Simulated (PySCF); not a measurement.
Isomers of C7H14O2Si.

All values: PBE0/pcSseg-1 (PySCF) at GFN2-xTB geometries, gas phase, one conformer each.

Problem. Rank by HOMO–LUMO gap, lowest first.
A. `[CH3:1][O:2][C@H:3]([SiH2:4][CH:5]=[C:6]=[O:7])[CH:8]([CH3:9])[CH3:10]` with C1–O2–C3–Si4 -94°, O2–C3–Si4–C5 152°, C3–Si4–C5–C6 -9°, O2–C3–C8–C9 -62°
B. `[CH3:1][C:2](=[O:3])[C@@:4]([CH3:5])([CH:6]=[O:7])[CH2:8][CH2:9][SiH3:10]` with C1–C2–C4–C5 168°, C2–C4–C6–O7 76°, C2–C4–C8–C9 175°, C4–C8–C9–Si10 174°
C. `[CH3:1][O:2][CH2:3][C:4](=[O:5])/[CH:6]=[CH:7]/[SiH:8]([CH3:9])[CH3:10]` with C1–O2–C3–C4 70°, O2–C3–C4–O5 -149°, C3–C4–C6–C7 -174°, C6–C7–Si8–C9 121°
D. `[CH3:1][C:2](=[O:3])[O:4][SiH2:5][C:6]([CH3:7])=[C:8]([CH3:9])[CH3:10]` with C1–C2–O4–Si5 179°, C2–O4–Si5–C6 72°, O4–Si5–C6–C7 -4°
E. `[CH3:1][SiH2:2][C@H:3]([O:4][CH:5]1[CH2:6][CH2:7]1)[C:8]([CH3:9])=[O:10]` with C1–Si2–C3–O4 177°, Si2–C3–O4–C5 147°, C3–O4–C5–C6 -84°, Si2–C3–C8–C9 94°
F. `[CH3:1][CH2:2][CH2:3][Si@@H:4]1[CH2:5][CH2:6][C@@H:7]1[O:8][CH:9]=[O:10]` with C1–C2–C3–Si4 179°, C2–C3–Si4–C5 52°, C6–C7–O8–C9 -142°, C7–O8–C9–O10 0°, C3–Si4–C5–C6 -103°, Si4–C5–C6–C7 -18°, C5–C6–C7–O8 140°, C3–Si4–C7–C6 90°

Solution. C (5.08 eV), B (5.75 eV), A (6.16 eV), E (6.36 eV), D (6.79 eV), F (7.37 eV).

Problem. Rank by the lowest Hirshfeld charge on any atom, lowest value first.
A. `[CH3:1][C:2](=[O:3])[C@@:4]([CH3:5])([CH:6]=[O:7])[CH2:8][CH2:9][SiH3:10]` with C1–C2–C4–C5 168°, C2–C4–C6–O7 76°, C2–C4–C8–C9 175°, C4–C8–C9–Si10 174°
B. `[CH3:1][SiH2:2][C@H:3]([O:4][CH:5]1[CH2:6][CH2:7]1)[C:8]([CH3:9])=[O:10]` with C1–Si2–C3–O4 177°, Si2–C3–O4–C5 147°, C3–O4–C5–C6 -84°, Si2–C3–C8–C9 94°
C. `[CH3:1][CH2:2][O:3][C@H:4]1[CH:5]=[C:6]([O:7][CH3:8])[CH2:9][SiH2:10]1` with C1–C2–O3–C4 176°, C2–O3–C4–C5 166°, C5–C6–O7–C8 3°
D. `[CH3:1][C:2]#[C:3][CH2:4][SiH2:5][O:6][C@@H:7]([CH3:8])[CH2:9][OH:10]` with C3–C4–Si5–O6 59°, C4–Si5–O6–C7 -61°, Si5–O6–C7–C8 103°, O6–C7–C9–O10 -55°, C7–C9–O10–H 44°
E. `[CH3:1][C:2](=[O:3])[O:4][SiH2:5][C:6]([CH3:7])=[C:8]([CH3:9])[CH3:10]` with C1–C2–O4–Si5 179°, C2–O4–Si5–C6 72°, O4–Si5–C6–C7 -4°

Solution. E (-0.255 e), B (-0.243 e), D (-0.232 e), A (-0.215 e), C (-0.169 e).

Problem. Rank by the lowest IAO charge on any atom, highest value first.
A. `[CH3:1][CH2:2][CH2:3][Si@@H:4]1[CH2:5][CH2:6][C@@H:7]1[O:8][CH:9]=[O:10]` with C1–C2–C3–Si4 179°, C2–C3–Si4–C5 52°, C6–C7–O8–C9 -142°, C7–O8–C9–O10 0°, C3–Si4–C5–C6 -103°, Si4–C5–C6–C7 -18°, C5–C6–C7–O8 140°, C3–Si4–C7–C6 90°
B. `[CH3:1][C:2](=[O:3])[C@H:4]1[CH2:5][O:6][Si:7]([CH3:8])([CH3:9])[CH2:10]1` with C1–C2–C4–C5 73°, C2–C4–C5–O6 78°, C4–C5–O6–Si7 28°, C5–O6–Si7–C8 -128°, O6–Si7–C10–C4 -17°
C. `[CH3:1][C:2]#[C:3][CH2:4][SiH2:5][O:6][C@@H:7]([CH3:8])[CH2:9][OH:10]` with C3–C4–Si5–O6 59°, C4–Si5–O6–C7 -61°, Si5–O6–C7–C8 103°, O6–C7–C9–O10 -55°, C7–C9–O10–H 44°
D. `[CH3:1][C:2](=[O:3])[C@@:4]([CH3:5])([CH:6]=[O:7])[CH2:8][CH2:9][SiH3:10]` with C1–C2–C4–C5 168°, C2–C4–C6–O7 76°, C2–C4–C8–C9 175°, C4–C8–C9–Si10 174°
E. `[CH3:1][C:2](=[O:3])[O:4][SiH2:5][C:6]([CH3:7])=[C:8]([CH3:9])[CH3:10]` with C1–C2–O4–Si5 179°, C2–O4–Si5–C6 72°, O4–Si5–C6–C7 -4°
F. `[CH3:1][O:2][CH2:3][C:4](=[O:5])/[CH:6]=[CH:7]/[SiH:8]([CH3:9])[CH3:10]` with C1–O2–C3–C4 70°, O2–C3–C4–O5 -149°, C3–C4–C6–C7 -174°, C6–C7–Si8–C9 121°

Solution. D (-0.530 e), A (-0.559 e), E (-0.582 e), C (-0.649 e), F (-0.719 e), B (-0.740 e).

All values together:

```tsv
SMILES	μ (D)	HOMO (eV)	LUMO (eV)	lowest IAO charge (e)	highest IAO charge (e)	lowest Hirshfeld charge (e)	highest Hirshfeld charge (e)
CCO[C@H]1C=C(OC)C[SiH2]1	0.87	-6.45	0.73	-0.554 (C)	+0.725 (Si)	-0.169 (C)	+0.335 (Si)
CC(C)O[C@@H]1C[C@]1([SiH3])C=O	4.35	-7.33	-0.62	-0.437 (C)	+0.614 (Si)	-0.215 (O)	+0.300 (Si)
CC#CC[SiH2]O[C@@H](C)CO	2.56	-7.04	0.58	-0.649 (O)	+1.026 (Si)	-0.232 (O)	+0.410 (Si)
C[SiH2][C@H](OC1CC1)C(C)=O	1.99	-6.88	-0.52	-0.725 (C)	+0.787 (Si)	-0.243 (O)	+0.348 (Si)
CC(=O)O[SiH2]C(C)=C(C)C	1.79	-6.85	-0.05	-0.582 (O)	+0.951 (Si)	-0.255 (O)	+0.378 (Si)
CC(=O)[C@@](C)(C=O)CC[SiH3]	1.77	-7.38	-1.63	-0.530 (C)	+0.605 (Si)	-0.215 (O)	+0.321 (Si)
CC(=O)[C@H]1CO[Si](C)(C)C1	2.56	-7.23	-0.53	-0.740 (C)	+1.257 (Si)	-0.241 (O)	+0.455 (Si)
COCC(=O)/C=C/[SiH](C)C	2.02	-7.02	-1.94	-0.719 (C)	+0.928 (Si)	-0.234 (O)	+0.385 (Si)
O=C(CO[SiH3])C1CCCC1	4.11	-7.48	-0.80	-0.630 (O)	+0.861 (Si)	-0.225 (O)	+0.331 (Si)
CCC[Si@@H]1CC[C@@H]1OC=O	1.25	-7.37	0.00	-0.559 (C)	+0.884 (Si)	-0.215 (O)	+0.350 (Si)
CO[C@H]([SiH2]C=C=O)C(C)C	0.66	-7.06	-0.90	-0.678 (C)	+0.776 (Si)	-0.218 (C)	+0.336 (Si)
```

Conformers: `[CH3:1][CH2:2][O:3][C@H:4]1[CH:5]=[C:6]([O:7][CH3:8])[CH2:9][SiH2:10]1` with C1–C2–O3–C4 176°, C2–O3–C4–C5 166°, C5–C6–O7–C8 3°; `[CH3:1][CH:2]([CH3:3])[O:4][C@@H:5]1[CH2:6][C@:7]1([SiH3:8])[CH:9]=[O:10]` with C1–C2–O4–C5 72°, C2–O4–C5–C6 -102°, C6–C7–C9–O10 150°; `[CH3:1][C:2]#[C:3][CH2:4][SiH2:5][O:6][C@@H:7]([CH3:8])[CH2:9][OH:10]` with C3–C4–Si5–O6 59°, C4–Si5–O6–C7 -61°, Si5–O6–C7–C8 103°, O6–C7–C9–O10 -55°, C7–C9–O10–H 44°; `[CH3:1][SiH2:2][C@H:3]([O:4][CH:5]1[CH2:6][CH2:7]1)[C:8]([CH3:9])=[O:10]` with C1–Si2–C3–O4 177°, Si2–C3–O4–C5 147°, C3–O4–C5–C6 -84°, Si2–C3–C8–C9 94°; `[CH3:1][C:2](=[O:3])[O:4][SiH2:5][C:6]([CH3:7])=[C:8]([CH3:9])[CH3:10]` with C1–C2–O4–Si5 179°, C2–O4–Si5–C6 72°, O4–Si5–C6–C7 -4°; `[CH3:1][C:2](=[O:3])[C@@:4]([CH3:5])([CH:6]=[O:7])[CH2:8][CH2:9][SiH3:10]` with C1–C2–C4–C5 168°, C2–C4–C6–O7 76°, C2–C4–C8–C9 175°, C4–C8–C9–Si10 174°; `[CH3:1][C:2](=[O:3])[C@H:4]1[CH2:5][O:6][Si:7]([CH3:8])([CH3:9])[CH2:10]1` with C1–C2–C4–C5 73°, C2–C4–C5–O6 78°, C4–C5–O6–Si7 28°, C5–O6–Si7–C8 -128°, O6–Si7–C10–C4 -17°; `[CH3:1][O:2][CH2:3][C:4](=[O:5])/[CH:6]=[CH:7]/[SiH:8]([CH3:9])[CH3:10]` with C1–O2–C3–C4 70°, O2–C3–C4–O5 -149°, C3–C4–C6–C7 -174°, C6–C7–Si8–C9 121°; `[O:1]=[C:2]([CH2:3][O:4][SiH3:5])[CH:6]1[CH2:7][CH2:8][CH2:9][CH2:10]1` with O1–C2–C3–O4 -3°, C2–C3–O4–Si5 5°, O1–C2–C6–C7 -27°, C2–C6–C7–C8 140°, C6–C7–C8–C9 -39°, C7–C8–C9–C10 42°, C8–C9–C10–C6 -28°; `[CH3:1][CH2:2][CH2:3][Si@@H:4]1[CH2:5][CH2:6][C@@H:7]1[O:8][CH:9]=[O:10]` with C1–C2–C3–Si4 179°, C2–C3–Si4–C5 52°, C6–C7–O8–C9 -142°, C7–O8–C9–O10 0°, C3–Si4–C5–C6 -103°, Si4–C5–C6–C7 -18°, C5–C6–C7–O8 140°, C3–Si4–C7–C6 90°; `[CH3:1][O:2][C@H:3]([SiH2:4][CH:5]=[C:6]=[O:7])[CH:8]([CH3:9])[CH3:10]` with C1–O2–C3–Si4 -94°, O2–C3–Si4–C5 152°, C3–Si4–C5–C6 -9°, O2–C3–C8–C9 -62°.

Timing: 11 timed runs behind this (PBE0/pcSseg-1 NMR shielding; inputs of 24 atoms) took 66 s to 3.3 min of wall time each (median 1.8 min), on one thread of various Arm Neoverse and Intel Xeon processors. The hosts were shared, so the times are rough.
